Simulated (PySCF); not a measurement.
Molecule: `C(C#C)CCC#N`, C$_{6}$H$_{7}$N.

Geometry (Å), atoms numbered from 1 in this order:
```xyz
14

C    -2.6189    0.6574    0.5305
C    -1.6774   -0.0965    0.6412
C    -0.5226   -0.9795    0.7486
C     0.5042   -0.7637   -0.3664
C     1.1002    0.6455   -0.3767
C     1.8482    0.9480    0.8380
N     2.4285    1.1595    1.8167
H    -3.4611    1.3191    0.4477
H    -0.8634   -2.0277    0.7325
H    -0.0422   -0.8274    1.7312
H     1.3103   -1.5056   -0.2576
H     0.0296   -0.9407   -1.3437
H     1.7742    0.7730   -1.2383
H     0.2970    1.3939   -0.4813
```

Spin–spin couplings on one PBE0-D3(BJ)/def2-SVP geometry, PySCF 2.14, gas phase, non-relativistic, equivalent pairs averaged (spin–dipole term only in couplings to heteroatoms); isotopes 13C, 1H; functional B3LYP.

Question: How do the couplings (Hz) change with the basis set? Times are CPU seconds on shared hosts with different chips, so compare them loosely. Far from the basis limit: 6-31G*, 6-31G-J, pcJ-0, def2-TZVP, cc-pVTZ.

Answer: 
```tsv
basis set	functions	1J(C1,H8)	1J(C1,C2)	1J(C3,H9)	1J(C5,H13)	1J(C4,H11)	1J(C2,C3)	1J(C5,C6)	core-s
6-31G*	112	239.0	184.0	156.6	156.5	150.2	77.2	74.7	13
6-31G-J	112	284.4	194.0	142.6	145.4	142.3	75.1	62.8	13
pcJ-0	112	261.7	168.3	120.0	122.1	118.9	58.2	47.3	11
pcJ-1	259	272.9	196.3	138.2	140.7	138.2	74.2	65.0	56
def2-TZVP	259	258.8	192.2	130.4	132.6	130.5	72.1	61.4	41
cc-pVTZ	308	256.2	300.3	118.9	122.3	121.6	65.3	54.1	50
```

The Fermi-contact term samples the wavefunction at the nucleus, which is why sets with added tight s functions (names with J) are made for couplings.
